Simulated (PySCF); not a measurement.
# Spinor energies of Pa⁶¹⁺ (protactinium, charge +61)

Start: [Ar] 3d10 4s2. Calculated with PySCF 2.14 in an even-tempered Gaussian basis (16 s from 11 bohr⁻², ratio 2.8; 13 p from 14 bohr⁻², ratio 2.8; 8 d from 25 bohr⁻², ratio 2.8; 4 f from 56 bohr⁻², ratio 3): generalised Hartree-Fock with the X2C-1e Hamiltonian and a Gaussian nucleus; one run each with spin-orbit coupling (SO) switched off, then screened by Boettger's factors.

```
spinor shell  electrons  ε, spin-free (eV)  ε, screened SO (eV)  weight of nominal j (screened SO)  rms radius, screened SO (bohr)
       1s1/2          2          -117083.0            -117014.3                              1.000                          0.0155
       2s1/2          2           -24974.0             -24953.5                              1.000                          0.0627
       2p1/2          2           -21495.3             -24179.3                              1.000                          0.0526
       2p3/2          4           -21495.3             -20534.8                              1.000                          0.0620
       3s1/2          2            -8918.1              -8912.5                              1.000                           0.158
       3p1/2          2            -7924.8              -8573.4                              1.000                           0.150
       3d3/2          4            -7069.3              -7178.4                              1.000                           0.144
       3d5/2          6            -7069.3              -6995.3                              1.000                           0.148
       4s1/2          2            -4346.6              -4345.4                              1.000                           0.325
```

(1) Where does 3p3/2 lie, and what is the 3p spin-orbit splitting (screened SO)?

```tsv
quantity	spin-free	screened SO
E (hartree)	-24012.48302	-24086.87629
M_J	0	0
⟨J²⟩	0.000	0.000
⟨L²⟩	0.000	0.161
⟨S²⟩	0.000	0.161
```

Breit and QED terms are absent; they matter most for the inner s and p1/2 levels.

Densities and radii are taken from the X2C orbitals without a picture-change correction, which distorts them close to the nucleus.

Without spin-orbit coupling the j labels of p, d and f shells carry no meaning; the spin-free column gives the mean over the occupied spinors of each nl shell.

## Answers

(1) At -7687.2 eV, 886.24 eV above 3p1/2.
